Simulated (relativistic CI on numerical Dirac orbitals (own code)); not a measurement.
# Level scheme of Rf55+

These numbers are calculated, not measured: Dirac-Coulomb-Breit CI, orbitals from a KLI potential per configuration, model QED (radiative potential, 1s self-energy scaled to tabulated hydrogen-like ionisation energies), unscaled Slater integrals (own radial code, finite nucleus).

Configuration list (outside the closed core [Ar] 3d10): 4s2 4p6 4d10 4f3, 4s2 4p6 4d9 4f4, 4s2 4p5 4d10 4f4, 4s2 4p6 4d10 4f2 5s, 4s2 4p6 4d10 4f2 5p, 4s2 4p6 4d10 4f 5s2, 4s 4p6 4d10 4f4, 4s2 4p6 4d9 4f3 5s, 4s2 4p6 4d10 4f 5s 5p, 4s2 4p6 4d10 4f2 5d, 4s2 4p6 4d9 4f2 5s2, 4s2 4p6 4d10 4f2 6s, 4s 4p6 4d10 4f2 5s2. Levels of other configurations are missing.

The lowest level is 4s2 4p6 4d10 4f3 4I°_9/2, with 57 % of that term; Hund's rules for 4s2 4p6 4d10 4f3 give 4I° with J = 9/2, in agreement.

```
No.     Configuration  Term     J  E (cm⁻¹)    %  Landé g  Lifetime (s)  jj configuration (%)
  1  4s2 4p6 4d10 4f3   4I°   9/2         0   57    0.814                        4f5/2^3 (98)
  2  4s2 4p6 4d10 4f3   2D°   3/2     76333   44    0.803                        4f5/2^3 (98)
  3  4s2 4p6 4d10 4f3   4G°   5/2    125703   40    0.805      1.59e-02          4f5/2^3 (97)
  4  4s2 4p6 4d10 4f3   4I°  11/2    219822   86    0.975      3.27e-06    4f5/2^2 4f7/2 (99)
  5  4s2 4p6 4d10 4f3   2G°   9/2    258431   35    0.988      5.39e-06    4f5/2^2 4f7/2 (98)
  6  4s2 4p6 4d10 4f3   2K°  13/2    285137   57    0.995      2.70e-04    4f5/2^2 4f7/2 (96)
  7  4s2 4p6 4d10 4f3   4F°   5/2    288256   64    0.994      6.02e-06    4f5/2^2 4f7/2 (99)
  8  4s2 4p6 4d10 4f3   4S°   3/2    291326   35    1.252      6.40e-06    4f5/2^2 4f7/2 (99)
  9  4s2 4p6 4d10 4f3   2G°   7/2    291364   54    0.984      2.06e-05    4f5/2^2 4f7/2 (99)
 10  4s2 4p6 4d10 4f3   2L°  15/2    319731   49    1.011      3.20e-03    4f5/2^2 4f7/2 (96)
 11  4s2 4p6 4d10 4f3   4G°   7/2    327140   58    1.060      4.93e-06    4f5/2^2 4f7/2 (97)
 12  4s2 4p6 4d10 4f3   4D°   5/2    349074   38    1.082      5.11e-06    4f5/2^2 4f7/2 (98)
 13  4s2 4p6 4d10 4f3   4D°   1/2    349117   64    0.225      7.00e-06    4f5/2^2 4f7/2 (99)
 14  4s2 4p6 4d10 4f3   4D°   3/2    350152   43    1.037      1.43e-05    4f5/2^2 4f7/2 (97)
 15  4s2 4p6 4d10 4f3   2I°  11/2    351014   44    1.031      9.01e-05    4f5/2^2 4f7/2 (98)
 16  4s2 4p6 4d10 4f3   2H°   9/2    379590   38    1.057      1.25e-04    4f5/2^2 4f7/2 (92)
 17  4s2 4p6 4d10 4f3   4I°  13/2    469807   69    1.049      2.05e-06    4f5/2 4f7/2^2 (96)
 18  4s2 4p6 4d10 4f3   4D°   7/2    493149   41    1.211      1.37e-05    4f5/2^2 4f7/2 (78)
 19  4s2 4p6 4d10 4f3   2H°   9/2    509359   41    1.068      2.46e-06    4f5/2 4f7/2^2 (98)
 20  4s2 4p6 4d10 4f3   4I°  15/2    518399   49    1.072      4.54e-06    4f5/2 4f7/2^2 (92)
 21  4s2 4p6 4d10 4f3   2H°  11/2    520565   66    1.092      4.32e-06    4f5/2 4f7/2^2 (97)
 22  4s2 4p6 4d10 4f3   4F°   7/2    524146   44    1.072      2.91e-06    4f5/2 4f7/2^2 (94)
 23  4s2 4p6 4d10 4f3   4S°   3/2    534466   40    1.286      2.67e-06    4f5/2 4f7/2^2 (99)
 24  4s2 4p6 4d10 4f3   2D°   5/2    556945   67    1.166      4.21e-06    4f5/2 4f7/2^2 (98)
 25  4s2 4p6 4d10 4f3   4G°   9/2    559351   48    1.099      2.88e-06    4f5/2 4f7/2^2 (96)
 26  4s2 4p6 4d10 4f3   2I°  11/2    576597   38    1.081      5.02e-06    4f5/2 4f7/2^2 (98)
 27  4s2 4p6 4d10 4f3   2P°   1/2    577058   64    0.419      4.31e-06    4f5/2 4f7/2^2 (99)
 28  4s2 4p6 4d10 4f3   2I°  13/2    581909   85    1.047      7.45e-06    4f5/2 4f7/2^2 (99)
 29  4s2 4p6 4d10 4f3   2L°  17/2    590259  100    1.050      8.13e-06   4f5/2 4f7/2^2 (100)
 30  4s2 4p6 4d10 4f3   2D°   3/2    599356   46    0.997      2.33e-06    4f5/2 4f7/2^2 (98)
```

Energies count from the lowest computed level; ° marks odd parity; lifetimes are radiative, by E1, M1, E2, M2 decay to levels of this space only; some are left blank where a channel outside the calculation adds to the decay or the decay crosses a small, uncertain gap. Filled j subshells are mostly left out of the jj labels.

The mean weight of the leading LS term, summed over parents, in these 30 levels is 54 %, and that of the leading jj configuration (from the same eigenvectors) 97 %, so jj coupling describes them better and the LS labels are nominal.

At this charge energies of transitions that change n are usually good to better than 1 %, and those within a shell (Δn = 0) to a few per cent.

LS names give the leading component of a level, which can be under half, so a name can repeat, a term be missing and a line seem to break the LS rules.

Time and hardware: the calculation behind this needed 2.2 s (wall time) on one thread (processor not recorded).
